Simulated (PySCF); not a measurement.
CH₃O₂, charge +1, singlet, geometry from GFN2-xTB.

PySCF was given this input:
```python
from pyscf import gto, scf, dft

mol = gto.M(
    atom='''
O    -0.996704   -0.486791   -0.020502
C     0.162609    0.529378   -0.007031
O     1.224370    0.115755    0.112384
H    -0.703626   -1.428893   -0.052034
H    -0.301851    1.512574   -0.077054
H    -1.791505   -0.291660   -0.563782
''',
    basis='sto-3g',
    charge=1,
    spin=0,
    verbose=4,
)

mf = dft.RKS(mol)
mf.xc = 'camb3lyp'
mf.kernel()
```

**Question.** What is the computed HOMO-LUMO gap (CAMB3LYP/STO-3G (PySCF))?

**Answer.** 12.07 eV

**Question.** Give the Mulliken (on the basis functions themselves) charges in atom order at the level CAMB3LYP/STO-3G.

**Answer.** O1 -0.21, C2 0.29, O3 -0.04, H4 0.37, H5 0.21, H6 0.38

**Question.** What is the computed number of basis functions (CAMB3LYP/STO-3G)?

**Answer.** 18
